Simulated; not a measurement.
The numbers below are computed, except where a source is named.
Rh6+, 39 electrons, occupied as [Ar] 3d9 4s2 4p6 4d4 (not the ground configuration). Level of theory: scalar-relativistic Kohn-Sham, PBEsol, spin-polarised, spherical densities, finite nucleus; open shells are filled with parallel spins first (spin-orbit coupling, left out, can overturn this in heavy ions); Fermi nuclear charge, rms radius 4.4945 fm (a radial shooting solver on a logarithmic mesh with Libxc functionals).

Unscreened Slater integrals over Kohn-Sham orbitals (hartree). They are taken over the spin-up orbitals.

integral,value
"F0(4d,4d)",0.77299
"F2(4d,4d)",0.39767
"F4(4d,4d)",0.26544
"F0(4d,4p)",0.82769
"F2(4d,4p)",0.42418
"G1(4d,4p)",0.53818
"G3(4d,4p)",0.33447
"F0(4d,4s)",0.85084
"G2(4d,4s)",0.40762
"F0(4d,3d)",1.0241
"F2(4d,3d)",0.22289
"F4(4d,3d)",0.10141
"G0(4d,3d)",0.072553
"G2(4d,3d)",0.084571
"G4(4d,3d)",0.064485
"F0(4p,4p)",0.89743
"F2(4p,4p)",0.47444
"F0(4p,4s)",0.92772
"G1(4p,4s)",0.63349
"F0(4p,3d)",1.1555
"F2(4p,3d)",0.28260
"G1(4p,3d)",0.090638
"G3(4p,3d)",0.088637
"F0(4s,4s)",0.96196
"F0(4s,3d)",1.2223
"G2(4s,3d)",0.10179
"F0(3d,3d)",2.4999
"F2(3d,3d)",1.2447
"F4(3d,3d)",0.79385

Derived for the open shells (J is the average intra-shell exchange parameter used in DFT+U). 3d: Racah B = F2/49 - 5 F4/441 = 0.01640 hartree, C = 35 F4/441 = 0.06300 hartree, C/B = 3.84, F4/F2 = 0.638, J = (F2 + F4)/14 = 0.1456 hartree. 4d: Racah B = F2/49 - 5 F4/441 = 0.005106 hartree, C = 35 F4/441 = 0.02107 hartree, C/B = 4.13, F4/F2 = 0.667, J = (F2 + F4)/14 = 0.04737 hartree.

Run time: the run behind this took 0.27 s (wall time) on one thread (processor not recorded).
